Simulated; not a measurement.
A geometry optimisation was started from the structure below. SbTe2, start arrangement: zigzag chain, atoms in the order Te-Sb-Te.

```xyz
3

Te    -0.4843     0.0000    -2.5283
Sb     0.9687     0.0000     0.0000
Te    -0.4843     0.0000     2.5283
```
Charge 0, spin multiplicity 2.

The numbers are results of PBE0-D3(BJ)/def2-TZVP with def2 ECPs, unrestricted, not measurements.

After 10 energy evaluations the energy has fallen by 1.09 eV and the network of the start is kept, and the end is a bent chain Te–Sb–Te. The end point (C2v): minimum.

Final geometry:
Distances (Å): Te1–Sb2 2.614, Sb2–Te3 2.614; angles (°): Te1–Sb2–Te3 87.0.

Another start of this set ends 0.401 eV lower at this level ([Sb]1[Te][Te]1; C2v). At the end point <S²> = 0.76. Spin–orbit coupling is left out, which matters for heavy atoms. The multiplicity was held at 2; other spin states were not compared, and one may lie lower. Bonds are judged by distance (1.2 times the sum of covalent radii, 1.32 for bridging hydrogen, 1.5 where pieces are held stiffly; atoms across a flat four-ring of two O, N, S or halogen bridges, and doubly bridged s-block atoms, are not joined).
